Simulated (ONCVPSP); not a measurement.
## LDA (Perdew-Wang 92) ONCV dataset for Nd, fully relativistic all-electron reference.

The input file (ONCVPSP 4.0.1):

```
# ATOM AND REFERENCE CONFIGURATION
# atsym  z   nc   nv     iexc    psfile
  Nd 60.00    9    4  -001012      upf
#
#   n    l    f
    1    0    2.00
    2    0    2.00
    2    1    6.00
    3    0    2.00
    3    1    6.00
    3    2   10.00
    4    0    2.00
    4    1    6.00
    4    2   10.00
    4    3    4.00
    5    0    2.00
    5    1    6.00
    6    0    2.00
#
# PSEUDOPOTENTIAL AND OPTIMIZATION
# lmax
    3
#
#   l,   rc,      ep,       ncon, nbas, qcut
    0    2.50    0.00    4    8    4.70
    1    2.40    0.00    4    8    5.60
    2    2.15    0.10    5    8    4.70
    3    1.75    0.00    4    8    8.10
#
# LOCAL POTENTIAL
# lloc, lpopt,  rc(5),   dvloc0
    4    3    1.40    6.00
#
# VANDERBILT-KLEINMAN-BYLANDER PROJECTORs
# l, nproj, debl
    0    3    1.90
    1    2    2.60
    2    2    3.00
    3    2    1.80
#
# MODEL CORE CHARGE
# icmod, fcfact, rcfact
    3    5.75    1.40
#
# LOG DERIVATIVE ANALYSIS
# epsh1, epsh2, depsh
   -3.00    5.00    0.02
#
# OUTPUT GRID
# rlmax, drl
    6.00    0.01
#
# TEST CONFIGURATIONS
# ncnf
    4
# nvcnf
#   n    l    f
    4
    4    3    4.00
    5    0    2.00
    5    1    6.00
    6    0    1.00
#
    4
    4    3    4.00
    5    0    2.00
    5    1    6.00
    6    0    0.00
#
    4
    4    3    3.00
    5    0    2.00
    5    1    6.00
    6    0    0.00
#
    5
    4    3    4.00
    5    0    2.00
    5    1    6.00
    6    0    0.00
    5    2    1.00
#
```

Command:

```bash
oncvpspr.x < Nd.dat > Nd.out
```

Output (shortened: citation, most of the input echo, consistency checks and plot data are left out):

```
ONCVPSP  (Optimized Norm-Conservinng Vanderbilt PSeudopotential)
relativistic version 4.0.1

#   n    l    f        energy (Ha)
    1    0    2.00    -1.5919822D+03
    2    0    2.00    -2.5741774D+02
    2    1    6.00    -2.2453993D+02    -2.4362882D+02
    3    0    2.00    -5.5828361D+01
    3    1    6.00    -4.6120252D+01    -4.9928989D+01
    3    2   10.00    -3.4987118D+01    -3.5811303D+01
    4    0    2.00    -1.1085386D+01
    4    1    6.00    -8.0282470D+00    -8.8596888D+00
    4    2   10.00    -4.2180801D+00    -4.3649073D+00
    4    3    4.00    -6.4795882D-02    -7.9671086D-02
    5    0    2.00    -1.4890810D+00
    5    1    6.00    -7.8045487D-01    -8.9325731D-01
    6    0    2.00    -1.3355912D-01

Reference configufation results
  iterations    31
  all-electron total energy (Ha)   -9.62297955D+03

Begin loop to  construct optimized pseudo wave functions
and semi-local pseudopoentials for all angular momenta

   Wellstate for l =  0  n =  8 kap= -1
     eigenvalue =   1.7664
     asymptotic potential =   2.2664
     half-point radius =  5.0977

Calculating optimized projector #   1

 for l=   0

    Fraction of norm inside rc  0.966320
    Optimizing pswf for qcut=   4.70 a_B^-1,  ecut=  11.06 Ha
    Residual kinetic energy error=  4.41D-06 Ha

    Energy error per electron        Cutoff
         Ha          eV             Ha
         0.01000     0.27211        4.19
         0.00100     0.02721        7.28
         0.00010     0.00272        9.00
         0.00001     0.00027       10.93

Calculating optimized projector #   2

 for l=   0

    Fraction of norm inside rc  0.076882
    Optimizing pswf for qcut=   4.70 a_B^-1,  ecut=  11.06 Ha
    Residual kinetic energy error=  7.06D-06 Ha

    Energy error per electron        Cutoff
         Ha          eV             Ha
         0.01000     0.27211        2.02
         0.00100     0.02721        6.74
         0.00010     0.00272        8.97
         0.00001     0.00027       11.30

Calculating optimized projector #   3

 for l=   0

    Fraction of norm inside rc  0.149031
    Optimizing pswf for qcut=   4.70 a_B^-1,  ecut=  11.06 Ha
    Residual kinetic energy error=  2.23D-04 Ha

    Energy error per electron        Cutoff
         Ha          eV             Ha
         0.01000     0.27211        6.83
         0.00100     0.02721        9.60
         0.00010     0.00272       12.32
         0.00001     0.00027       27.28

   Wellstate for l =  1  n =  7 kap= -2
     eigenvalue =   1.8195
     asymptotic potential =   2.3195
     half-point radius =  3.9081

Calculating optimized projector #   1

 for l=   1

    Fraction of norm inside rc  0.855584
    Optimizing pswf for qcut=   5.60 a_B^-1,  ecut=  15.68 Ha
    Residual kinetic energy error=  7.79D-07 Ha

    Energy error per electron        Cutoff
         Ha          eV             Ha
         0.01000     0.27211        3.96
         0.00100     0.02721        8.33
         0.00010     0.00272       11.58
         0.00001     0.00027       13.57

Calculating optimized projector #   2

 for l=   1

    Fraction of norm inside rc  0.206120
    Optimizing pswf for qcut=   5.60 a_B^-1,  ecut=  15.68 Ha
    Residual kinetic energy error=  4.37D-05 Ha

    Energy error per electron        Cutoff
         Ha          eV             Ha
         0.01000     0.27211        5.65
         0.00100     0.02721       11.13
         0.00010     0.00272       14.55
         0.00001     0.00027       29.16

   Wellstate for l =  1  n =  7 kap=  1
     eigenvalue =   1.7067

Calculating optimized projector #   1

 for l=   1

    Fraction of norm inside rc  0.891057
    Optimizing pswf for qcut=   5.60 a_B^-1,  ecut=  15.68 Ha
    Residual kinetic energy error=  5.69D-07 Ha

    Energy error per electron        Cutoff
         Ha          eV             Ha
         0.01000     0.27211        4.50
         0.00100     0.02721        5.90
         0.00010     0.00272       10.79
         0.00001     0.00027       13.19

Calculating optimized projector #   2

 for l=   1

    Fraction of norm inside rc  0.225674
    Optimizing pswf for qcut=   5.60 a_B^-1,  ecut=  15.68 Ha
    Residual kinetic energy error=  4.24D-05 Ha

    Energy error per electron        Cutoff
         Ha          eV             Ha
         0.01000     0.27211        5.33
         0.00100     0.02721       10.20
         0.00010     0.00272       14.39
         0.00001     0.00027       29.61

WARNING wellstate: moderately localized bound state found for n= 5 l=  2
WARNING scattering state with energy  0.05000000
WARNING will be used for the first projector

   Wellstate for l =  2  n =  6 kap= -3
     eigenvalue =   0.0500
     asymptotic potential =   0.5500
     half-point radius = 25.0274

   Wellstate for l =  2  n =  7 kap= -3
     eigenvalue =   3.0500
     asymptotic potential =   3.5500
     half-point radius =  3.5541

Calculating optimized projector #   1

 for l=   2

    Fraction of norm inside rc  0.048026
    Optimizing pswf for qcut=   4.71 a_B^-1,  ecut=  11.07 Ha
    Residual kinetic energy error=  5.27D-06 Ha

    Energy error per electron        Cutoff
         Ha          eV             Ha
         0.01000     0.27211        3.02
         0.00100     0.02721        5.07
         0.00010     0.00272        6.82
         0.00001     0.00027        8.98

Calculating optimized projector #   2

 for l=   2

    Fraction of norm inside rc  0.158012
    Optimizing pswf for qcut=   4.71 a_B^-1,  ecut=  11.07 Ha
    Residual kinetic energy error=  1.51D-04 Ha

    Energy error per electron        Cutoff
         Ha          eV             Ha
         0.01000     0.27211        7.24
         0.00100     0.02721        8.65
         0.00010     0.00272       24.47
         0.00001     0.00027       60.73

   Wellstate for l =  2  n =  5 kap=  2
     eigenvalue =   0.1000

   Wellstate for l =  2  n =  7 kap=  2
     eigenvalue =   2.9212

Calculating optimized projector #   1

 for l=   2

    Fraction of norm inside rc  0.270634
    Optimizing pswf for qcut=   4.71 a_B^-1,  ecut=  11.07 Ha
    Residual kinetic energy error=  2.10D-05 Ha

    Energy error per electron        Cutoff
         Ha          eV             Ha
         0.01000     0.27211        4.61
         0.00100     0.02721        6.50
         0.00010     0.00272        8.19
         0.00001     0.00027       21.40

Calculating optimized projector #   2

 for l=   2

    Fraction of norm inside rc  0.161109
    Optimizing pswf for qcut=   4.71 a_B^-1,  ecut=  11.07 Ha
    Residual kinetic energy error=  9.71D-05 Ha

    Energy error per electron        Cutoff
         Ha          eV             Ha
         0.01000     0.27211        7.38
         0.00100     0.02721        8.66
         0.00010     0.00272       10.62
         0.00001     0.00027       59.22

   Wellstate for l =  3  n =  6 kap= -4
     eigenvalue =   1.7352
     asymptotic potential =   2.2352
     half-point radius =  4.1602

Calculating optimized projector #   1

 for l=   3

    Fraction of norm inside rc  0.851823
    Optimizing pswf for qcut=   8.09 a_B^-1,  ecut=  32.76 Ha
    Residual kinetic energy error=  2.00D-03 Ha

    Energy error per electron        Cutoff
         Ha          eV             Ha
         0.01000     0.27211       29.39
         0.00100     0.02721       43.54
         0.00010     0.00272       91.45

Calculating optimized projector #   2

 for l=   3

    Fraction of norm inside rc  0.114618
    Optimizing pswf for qcut=   8.09 a_B^-1,  ecut=  32.76 Ha
    Residual kinetic energy error=  5.73D-03 Ha

    Energy error per electron        Cutoff
         Ha          eV             Ha
         0.01000     0.27211       31.19
         0.00100     0.02721       65.69
         0.00010     0.00272      108.78
         0.00001     0.00027      123.28

   Wellstate for l =  3  n =  6 kap=  3
     eigenvalue =   1.7203

Calculating optimized projector #   1

 for l=   3

    Fraction of norm inside rc  0.860578
    Optimizing pswf for qcut=   8.09 a_B^-1,  ecut=  32.76 Ha
    Residual kinetic energy error=  2.04D-03 Ha

    Energy error per electron        Cutoff
         Ha          eV             Ha
         0.01000     0.27211       29.43
         0.00100     0.02721       43.72
         0.00010     0.00272       90.11

Calculating optimized projector #   2

 for l=   3

    Fraction of norm inside rc  0.115275
    Optimizing pswf for qcut=   8.09 a_B^-1,  ecut=  32.76 Ha
    Residual kinetic energy error=  5.87D-03 Ha

    Energy error per electron        Cutoff
         Ha          eV             Ha
         0.01000     0.27211       31.25
         0.00100     0.02721       66.53
         0.00010     0.00272      108.99
         0.00001     0.00027      123.87

Construct Vanderbilt / Kleinmman-Bylander projectors

B matrix Hermiticity error, ll=  0  kap= -1
   1   2    9.3400D-05
   1   3    2.8863D-04
   2   3   -6.5778D-05

  Orthonormal projector coefficients  4.7024E+00  1.5427E+00  4.0391E-01

B matrix Hermiticity error, ll=  1  kap= -2
   1   2   -2.4754D-04

  Orthonormal projector coefficients  2.2145E+00  9.2559E-01

B matrix Hermiticity error, ll=  1  kap=  1
   1   2   -2.7193D-04

  Orthonormal projector coefficients  1.8497E+00  9.4768E-01

B matrix Hermiticity error, ll=  2  kap= -3
   1   2    7.5870D-05

  Orthonormal projector coefficients  1.5779E+00  5.0806E-01

B matrix Hermiticity error, ll=  2  kap=  2
   1   2   -1.7853D-04

  Orthonormal projector coefficients  1.4796E+00  4.9856E-01

B matrix Hermiticity error, ll=  3  kap= -4
   1   2   -2.3886D-04

  Orthonormal projector coefficients -1.2425E+01 -4.4944E+00

B matrix Hermiticity error, ll=  3  kap=  3
   1   2   -2.4266D-04

  Orthonormal projector coefficients -1.2463E+01 -4.5313E+00

 Orthonormal scalar projector coefficients, l =  1
  2.0849E+00  9.3677E-01  4.0530E-03  1.0375E-04

 Orthonormal spin-orbit projector coefficients, l =  1
  3.1822E-01 -1.0038E-01  1.6770E-02 -6.1326E-03

 Orthonormal scalar projector coefficients, l =  2
  1.5383E+00  5.0389E-01  5.7728E-04  1.4234E-04

 Orthonormal spin-orbit projector coefficients, l =  2
  4.6870E-02 -1.2789E-02  1.2756E-02 -3.7021E-03

 Orthonormal scalar projector coefficients, l =  3
 -1.2441E+01 -4.5102E+00 -1.2561E-06 -3.4180E-07

 Orthonormal spin-orbit projector coefficients, l =  3
  1.3332E-02  8.6262E-03 -1.7930E-04 -1.2981E-04

Model core correction analysis
  based on d2Exc/dn_idn_j

d2excae - all-electron derivatives

   -1.498793D-02   -1.071891D-02   -8.493985D-03   -1.708841D-03
   -1.071881D-02   -1.838538D-02   -1.605679D-02   -1.480948D-03
   -8.493911D-03   -1.605681D-02   -1.593625D-02   -2.655275D-03
   -1.708467D-03   -1.480901D-03   -2.654956D-03   -2.137318D-02

d2excps - pseudofunction derivatives with no core correction

   -3.981221D-02   -2.767935D-02   -1.946218D-02   -3.064407D-03
   -2.768015D-02   -2.765404D-02   -2.171619D-02   -2.352857D-03
   -1.946275D-02   -2.171625D-02   -2.196903D-02   -3.431150D-03
   -3.064025D-03   -2.352894D-03   -3.430665D-03   -2.312278D-02

rms 2nd derivative error    1.008720E-02

rmatch, rhocmatch    1.0117    8.8478

Teter function model core charge with specified parameters

d2excps - pseudofunction derivatives with core correction

   -2.353334D-02   -1.735159D-02   -1.367639D-02   -2.274755D-03
   -1.735162D-02   -1.825974D-02   -1.710902D-02   -1.636941D-03
   -1.367630D-02   -1.710886D-02   -1.885245D-02   -3.141282D-03
   -2.274253D-03   -1.636843D-03   -3.140788D-03   -2.306156D-02

rms 2nd derivative error    3.787076E-03

Pseudoatom total energy  -56.927291

Diagnostic tests using Vanderbilt-Kleinman-Bylander pseudopotentials
  relativistic with J = L +/- 1/2 projectors

   l  kap   rcore       rmatch      e in        delta e    norm test   slope test

   0  -1   2.5116556   2.5879149  -1.4890810   0.0000007   1.0001179   1.0001105
   0  -1   2.5116556   2.5879149  -0.1335591   0.0000008   1.0000187   1.0000153
   0  -1   2.5116556   2.5879149   1.7664409   0.0000087   1.0002054   1.0002054

   1  -2   2.4086529   2.4817849  -0.7804549  -0.0000011   1.0000687   1.0000755
   1   1   2.4086529   2.4817849  -0.8932573   0.0000000   1.0000802   1.0000802
   1  -2   2.4086529   2.4817849   1.8195451   0.0000273   1.0001563   1.0001563
   1   1   2.4086529   2.4817849   1.7736447   0.0000249   1.0001524   1.0001524

   2  -3   2.1627712   2.2284376   0.0500000   0.0000024   1.0000783   1.0000783
   2   2   2.1627712   2.2284376  -0.0788109   0.0000039   1.0000724   1.0000724
   2  -3   2.1627712   2.2284376   3.0500000   0.0000563   1.0002294   1.0002294
   2   2   2.1627712   2.2284376   3.0374600   0.0000597   1.0002238   1.0002238

   3  -4   1.7542087   1.8074702  -0.0647959  -0.0000018   1.0001914   1.0002100
   3   3   1.7542087   1.8074702  -0.0796711   0.0000045   1.0002092   1.0001686
   3  -4   1.7542087   1.8074702   1.7352041   0.0000462   1.0001921   1.0001921
   3   3   1.7542087   1.8074702   1.7325305   0.0000545   1.0001906   1.0001906

Diagnostic tests using Vanderbilt-Kleinman-Bylander pseudopotentials
  relativistic with scalar and spin-orbit non-local projectors

   l  kap   rcore       rmatch      e in        delta e    norm test   slope test

   0  -1   2.5116556   2.5879149  -1.4890810   0.0000007   1.0001179   1.0001105
   0  -1   2.5116556   2.5879149  -0.1335591   0.0000008   1.0000187   1.0000153
   0  -1   2.5116556   2.5879149   1.7664409   0.0000087   1.0002054   1.0002054

   1  -2   2.4086529   2.4817849  -0.7804549  -0.0000155   1.0000696   1.0000602
   1   1   2.4086529   2.4817849  -0.8932573  -0.0000137   1.0000797   1.0000671
   1  -2   2.4086529   2.4817849   1.8195451   0.0000225   1.0001596   1.0001596
   1   1   2.4086529   2.4817849   1.7736447   0.0000178   1.0001559   1.0001559

   2  -3   2.1627712   2.2284376   0.0500000  -0.0000336   1.0000819   1.0000819
   2   2   2.1627712   2.2284376  -0.0788109  -0.0000314   1.0000761   1.0000761
   2  -3   2.1627712   2.2284376   3.0500000   0.0000409   1.0002239   1.0002239
   2   2   2.1627712   2.2284376   3.0374600   0.0000451   1.0002186   1.0002186

   3  -4   1.7542087   1.8074702  -0.0647959  -0.0000016   1.0001915   1.0002104
   3   3   1.7542087   1.8074702  -0.0796711   0.0000047   1.0002093   1.0001690
   3  -4   1.7542087   1.8074702   1.7352041   0.0000463   1.0001921   1.0001921
   3   3   1.7542087   1.8074702   1.7325305   0.0000546   1.0001905   1.0001905

Ghost test for J = L + 1/2

 Testing for bound ghosts
   n   l    E NL Schr. Eq   E Basis Diag.   E Cutoff

   1   0       -1.489080       -1.489071     55.68
   2   0       -0.133558       -0.116265     55.68

   2   1       -0.780456       -0.780435     52.39

   3   2       -0.073139       -0.057144     73.35

   4   3       -0.064798       -0.063166    126.43

 Testing for highly-localized positive-energy ghosts
       l    <radius>/rc     E Basis Diag.   E Cutoff

Ghost test for J = L - 1/2

 Testing for bound ghosts
   n   l    E NL Schr. Eq   E Basis Diag.   E Cutoff

   1   0       -1.489080       -1.489071     55.68
   2   0       -0.133558       -0.116265     55.68

   2   1       -0.893257       -0.893238     52.39

   3   2       -0.079373       -0.065019     73.35

   4   3       -0.079667       -0.078274    126.43

 Testing for highly-localized positive-energy ghosts
       l    <radius>/rc     E Basis Diag.   E Cutoff

Test configuration 0

   n   l kap    f        eae           eps        diff
   1   0  -1  2.0000-1591.98223438
   2   0  -1  2.0000 -257.41773507
   2   1  -2  4.0000 -224.53992541
   2   1   1  2.0000 -243.62882035
   3   0  -1  2.0000  -55.82836074
   3   1  -2  4.0000  -46.12025204
   3   1   1  2.0000  -49.92898901
   3   2  -3  6.0000  -34.98711774
   3   2   2  4.0000  -35.81130329
   4   0  -1  2.0000  -11.08538556
   4   1  -2  4.0000   -8.02824703
   4   1   1  2.0000   -8.85968882
   4   2  -3  6.0000   -4.21808013
   4   2   2  4.0000   -4.36490735
   4   3  -4  2.2857   -0.06479588   -0.06479770   -1.81E-06
   4   3   3  1.7143   -0.07967109   -0.07966660    4.49E-06
   5   0  -1  2.0000   -1.48908103   -1.48908034    6.95E-07
   5   1  -2  4.0000   -0.78045487   -0.78045600   -1.13E-06
   5   1   1  2.0000   -0.89325731   -0.89325731    0.00E+00
   6   0  -1  2.0000   -0.13355912   -0.13355834    7.84E-07

    Total energies and differences
      AE_ref= -9.62297955E+03  AE_tst= -9.62297955E+03  dif=  0.00E+00
      PS_ref= -5.69272908E+01  PS_tst= -5.69272908E+01  dif=  5.47E-13
      PSP excitation error= -5.47E-13

Test configuration 1

   n   l kap    f        eae           eps        diff
   1   0  -1  2.0000-1592.20305447
   2   0  -1  2.0000 -257.63736974
   2   1  -2  4.0000 -224.75968090
   2   1   1  2.0000 -243.84866264
   3   0  -1  2.0000  -56.04652754
   3   1  -2  4.0000  -46.33843353
   3   1   1  2.0000  -50.14722830
   3   2  -3  6.0000  -35.20544325
   3   2   2  4.0000  -36.02965267
   4   0  -1  2.0000  -11.30409107
   4   1  -2  4.0000   -8.24720133
   4   1   1  2.0000   -9.07849620
   4   2  -3  6.0000   -4.43735660
   4   2   2  4.0000   -4.58413203
   4   3  -4  2.2857   -0.28420331   -0.28521393   -1.01E-03
   4   3   3  1.7143   -0.29917667   -0.30021166   -1.03E-03
   5   0  -1  2.0000   -1.71113100   -1.71086493    2.66E-04
   5   1  -2  4.0000   -1.00156227   -1.00125661    3.06E-04
   5   1   1  2.0000   -1.11478572   -1.11448217    3.04E-04
   6   0  -1  1.0000   -0.31042537   -0.31037454    5.08E-05

    Total energies and differences
      AE_ref= -9.62297955E+03  AE_tst= -9.62275899E+03  dif=  2.21E-01
      PS_ref= -5.69272908E+01  PS_tst= -5.67071186E+01  dif=  2.20E-01
      PSP excitation error=  3.80E-04

Test configuration 2

   n   l kap    f        eae           eps        diff
   1   0  -1  2.0000-1592.46116511
   2   0  -1  2.0000 -257.89359483
   2   1  -2  4.0000 -225.01606553
   2   1   1  2.0000 -244.10517544
   3   0  -1  2.0000  -56.30062568
   3   1  -2  4.0000  -46.59254830
   3   1   1  2.0000  -50.40142931
   3   2  -3  6.0000  -35.45976581
   3   2   2  4.0000  -36.28401004
   4   0  -1  2.0000  -11.55878868
   4   1  -2  4.0000   -8.50221156
   4   1   1  2.0000   -9.33332142
   4   2  -3  6.0000   -4.69275725
   4   2   2  4.0000   -4.83946916
   4   3  -4  2.2857   -0.53904586   -0.54169736   -2.65E-03
   4   3   3  1.7143   -0.55415945   -0.55687586   -2.72E-03
   5   0  -1  2.0000   -1.96913617   -1.96887926    2.57E-04
   5   1  -2  4.0000   -1.25691793   -1.25633167    5.86E-04
   5   1   1  2.0000   -1.37119996   -1.37065508    5.45E-04
   6   0  -1  0.0000   -0.49252647   -0.49252647    0.00E+00

    Total energies and differences
      AE_ref= -9.62297955E+03  AE_tst= -9.62235531E+03  dif=  6.24E-01
      PS_ref= -5.69272908E+01  PS_tst= -5.63035297E+01  dif=  6.24E-01
      PSP excitation error=  4.74E-04

Test configuration 3

psatom_r: WARNING lschvkbb convergence error n,l,kap,iter=   4   3  -4

ea(ii),et,emin,emax -6.479770E-02 -7.127747E-02 -7.127747E-02 -7.127747E-02

psatom_r: WARNING lschvkbb convergence error n,l,kap,iter=   4   3  -4

ea(ii),et,emin,emax -6.479770E-02 -5.831793E-02 -5.831793E-02 -5.831793E-02

psatom_r: WARNING lschvkbb convergence error n,l,kap,iter=   1   0  -1

ea(ii),et,emin,emax -1.501009E+00 -1.350908E+00 -1.350908E+00 -1.350908E+00

psatom_r: WARNING lschvkbb convergence error n,l,kap,iter=   2   1  -2

ea(ii),et,emin,emax -7.913179E-01 -7.121861E-01 -7.121861E-01 -7.121861E-01

psatom_r: WARNING lschvkbb convergence error n,l,kap,iter=   2   0  -1

ea(ii),et,emin,emax -1.399990E-01 -1.259991E-01 -1.259991E-01 -1.259991E-01
run_config_r: WARNING for fully non-local PS atom,
 WARNING no output for configuration 4

Test configuration 4

   n   l kap    f        eae           eps        diff
   1   0  -1  2.0000-1592.14172302
   2   0  -1  2.0000 -257.57342124
   2   1  -2  4.0000 -224.69576132
   2   1   1  2.0000 -243.78481767
   3   0  -1  2.0000  -55.98479137
   3   1  -2  4.0000  -46.27668259
   3   1   1  2.0000  -50.08540653
   3   2  -3  6.0000  -35.14324345
   3   2   2  4.0000  -35.96741228
   4   0  -1  2.0000  -11.24154121
   4   1  -2  4.0000   -8.18423539
   4   1   1  2.0000   -9.01576637
   4   2  -3  6.0000   -4.37368978
   4   2   2  4.0000   -4.52055963
   4   3  -4  2.2857   -0.22072489   -0.22193745   -1.21E-03
   4   3   3  1.7143   -0.23557647   -0.23681591   -1.24E-03
   5   0  -1  2.0000   -1.64435663   -1.64640317   -2.05E-03
   5   1  -2  4.0000   -0.93900759   -0.93898483    2.28E-05
   5   1   1  2.0000   -1.05074759   -1.05102196   -2.74E-04
   6   0  -1  0.0000   -0.27887119   -0.49252647   -2.14E-01
   5   2  -3  0.6000   -0.22949134   -0.22910274    3.89E-04
   5   2   2  0.4000   -0.23641562   -0.23600056    4.15E-04

    Total energies and differences
      AE_ref= -9.62297955E+03  AE_tst= -9.62271842E+03  dif=  2.61E-01
      PS_ref= -5.69272908E+01  PS_tst= -5.66661040E+01  dif=  2.61E-01
      PSP excitation error= -5.77E-05
```

The run took about 10 s on one core of a shared server CPU.
